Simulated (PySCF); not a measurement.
Compound: benzofuran, C8H6O.
Bonds: C1–C2 (aromatic), C2–C3 (aromatic), C3–C4 (aromatic), C4–O5 (aromatic), O5–C6 (aromatic), C6–C7 (aromatic), C7–C8 (aromatic), C8–C9 (aromatic), C1–C9 (aromatic), C4–C8 (aromatic). Hydrogens: H10 on C1; H11 on C2; H12 on C3; H13 on C6; H14 on C7; H15 on C9.

The same species was optimised twice, with GFN2-xTB and with PBE0-D3(BJ)/def2-SVP (PySCF), and the same property calculations (PySCF, gas phase) were run on both structures.

| coordinate | GFN2-xTB | PBE0-D3(BJ)/def2-SVP | change |
| --- | --- | --- | --- |
| C1–C9 (Å) | 1.378 | 1.389 | +0.011 |
| C2–C3 (Å) | 1.380 | 1.391 | +0.011 |
| C7–C8 (Å) | 1.430 | 1.441 | +0.011 |
| C1–C2 (Å) | 1.396 | 1.407 | +0.011 |
| C8–C9 (Å) | 1.393 | 1.402 | +0.009 |
| C6–C7 (Å) | 1.353 | 1.358 | +0.005 |
| C3–C4 (Å) | 1.386 | 1.390 | +0.004 |
| O5–C6 (Å) | 1.354 | 1.357 | +0.003 |
| C4–C8 (Å) | 1.410 | 1.407 | -0.003 |
| C4–O5 (Å) | 1.354 | 1.354 | 0.000 |
| C3–C4–O5 (°) | 127.7 | 126.3 | -1.4 |
| C3–C4–C8 (°) | 122.1 | 123.5 | +1.4 |
| C4–C8–C9 (°) | 119.6 | 118.9 | -0.7 |
| C7–C8–C9 (°) | 135.3 | 135.9 | +0.6 |
| C2–C3–C4 (°) | 117.0 | 116.5 | -0.5 |
| C4–O5–C6 (°) | 106.3 | 106.7 | +0.4 |
| O5–C6–C7 (°) | 112.6 | 112.3 | -0.3 |
| C6–C7–C8 (°) | 105.9 | 105.6 | -0.3 |

Rotational constants: A = 3967, B = 1680, C = 1180 MHz (GFN2-xTB) against A = 3932, B = 1666, C = 1170 MHz (PBE0-D3(BJ)/def2-SVP). Point groups within 0.08 Å: Cs and Cs.

On the GFN2-xTB structure: lowest triplet, Tamm–Dancoff (eV) 3.63 [CAM-B3LYP/def2-SVPD]; isotropic polarisability (au) 90.9 [CAM-B3LYP/def2-SVPD]; HOMO (eV) -7.70 [CAM-B3LYP/def2-SVPD]; LUMO (eV) 0.33 [CAM-B3LYP/def2-SVPD]; dipole (D) 0.76 [CAM-B3LYP/def2-SVPD]; HOMO (eV) -6.55 [PBE0/pcSseg-1]; LUMO (eV) -0.66 [PBE0/pcSseg-1]; dipole (D) 0.75 [PBE0/pcSseg-1]; GIAO shielding of C1 (ppm) 59.0 [PBE0/pcSseg-1]; GIAO shielding of C2 (ppm) 58.4 [PBE0/pcSseg-1]; GIAO shielding of C3 (ppm) 70.3 [PBE0/pcSseg-1]; GIAO shielding of C4 (ppm) 26.1 [PBE0/pcSseg-1]; GIAO shielding of O5 (ppm) 75.8 [PBE0/pcSseg-1]; GIAO shielding of C6 (ppm) 36.2 [PBE0/pcSseg-1]; GIAO shielding of C7 (ppm) 73.7 [PBE0/pcSseg-1]; GIAO shielding of C8 (ppm) 52.8 [PBE0/pcSseg-1].

Task: What do these properties become on the PBE0-D3(BJ)/def2-SVP structure?

Result: 
```tsv
property	level	on GFN2-xTB	on PBE0-D3(BJ)/def2-SVP	change
lowest triplet, Tamm–Dancoff (eV)	CAM-B3LYP/def2-SVPD	3.63	3.59	-0.04
isotropic polarisability (au)	CAM-B3LYP/def2-SVPD	90.9	92.3	+1.4
HOMO (eV)	CAM-B3LYP/def2-SVPD	-7.70	-7.71	-0.01
LUMO (eV)	CAM-B3LYP/def2-SVPD	0.33	0.28	-0.05
dipole (D)	CAM-B3LYP/def2-SVPD	0.76	0.74	-0.02
energy, GFN2-xTB geometry as zero (kcal/mol)	CAM-B3LYP/def2-SVPD	0.0	-0.8	-0.8
HOMO (eV)	PBE0/pcSseg-1	-6.55	-6.55	0.00
LUMO (eV)	PBE0/pcSseg-1	-0.66	-0.72	-0.06
dipole (D)	PBE0/pcSseg-1	0.75	0.74	-0.01
energy, GFN2-xTB geometry as zero (kcal/mol)	PBE0/pcSseg-1	0.0	-0.3	-0.3
GIAO shielding of C1 (ppm)	PBE0/pcSseg-1	59.0	56.3	-2.7
GIAO shielding of C2 (ppm)	PBE0/pcSseg-1	58.4	55.2	-3.2
GIAO shielding of C3 (ppm)	PBE0/pcSseg-1	70.3	68.0	-2.3
GIAO shielding of C4 (ppm)	PBE0/pcSseg-1	26.1	26.2	+0.1
GIAO shielding of O5 (ppm)	PBE0/pcSseg-1	75.8	72.1	-3.7
GIAO shielding of C6 (ppm)	PBE0/pcSseg-1	36.2	34.8	-1.4
GIAO shielding of C7 (ppm)	PBE0/pcSseg-1	73.7	72.5	-1.2
GIAO shielding of C8 (ppm)	PBE0/pcSseg-1	52.8	52.7	-0.1
```

The heavy atoms differ by 0.013 Å rms after alignment. Among bonds between heavy atoms C1–C2, C1–C9, C2–C3 and C7–C8 change most and about equally (+0.011 Å). Changes are differences of the printed values. Neither structure is proved a minimum here.

Wall time of the runs with 15 atoms in the input: PBE0/pcSseg-1 NMR shielding (2 runs), 19 to 26 s each; PBE0-D3(BJ)/def2-SVP geometry optimisation, 55 s; TDDFT CAM-B3LYP/def2-SVPD (2 runs), 63 s to 3.3 min each. They ran on one thread (processor not recorded). This isn't a like-for-like benchmark.
